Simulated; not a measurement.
Start from `C[SiH2][SiH2]C=N` and change one atom or group to get `C[SiH2][SiH2][SiH2]F`.

PBE0-D4/def2-TZVP geometries, multiplicity 1. Each molecule was computed in one conformer, which needn't be the lowest.

| property | `C[SiH2][SiH2]C=N` |
| --- | --- |
| LUMO energy (ωB97M-V/def2-TZVPP) / eV | 1.28 |
| LUMO energy (PBE0/def2-TZVPP) / eV | -0.94 |
| HOMO–LUMO gap (PBE0/def2-TZVPP) / eV | 6.46 |
| HOMO energy (PBE0/def2-TZVPP) / eV | -7.40 |
| HOMO–LUMO gap (PBE/def2-TZVPP) / eV | 3.95 |
| size of the dipole moment (B3LYP/def2-TZVPP) / D | 1.53 |

Give the same properties after the change, and the shifts. (Estimate.)

Computed: 
| property | `C[SiH2][SiH2][SiH2]F` | shift |
| --- | --- | --- |
| LUMO energy (ωB97M-V/def2-TZVPP) / eV | 1.00 | -0.28 |
| LUMO energy (PBE0/def2-TZVPP) / eV | -0.72 | 0.22 |
| HOMO–LUMO gap (PBE0/def2-TZVPP) / eV | 7.10 | 0.64 |
| HOMO energy (PBE0/def2-TZVPP) / eV | -7.83 | -0.43 |
| HOMO–LUMO gap (PBE/def2-TZVPP) / eV | 5.17 | 1.22 |
| size of the dipole moment (B3LYP/def2-TZVPP) / D | 0.66 | -0.87 |

With PBE0 the HOMO falls by 0.43 eV and the LUMO rises by 0.22 eV, so the gap widens by about 0.65 eV. PBE moves the HOMO by -0.73 eV and ωB97M-V by -0.14 eV. Dipoles are sizes alone; their direction can turn.

B3LYP here is the variant with VWN-RPA as its local correlation; programs differ in this.

Positive LUMOs are unbound, so they and the gaps depend on the basis.

Wall times of runs on species here (14 atoms): PBE0-D4/def2-TZVPP single point (2 runs), 2.1 to 4.8 s each on 2 to 4 threads, plus one NVIDIA H100 GPU for one of the runs; PBE0-D4/def2-TZVP relaxation (2 runs), 30 to 36 s each on 2 to 4 threads, plus one NVIDIA H100 GPU for one of the runs. They ran on AMD EPYC 7R13 or Arm Neoverse V1. The hosts and some GPUs were shared with other jobs. The program was a development build.
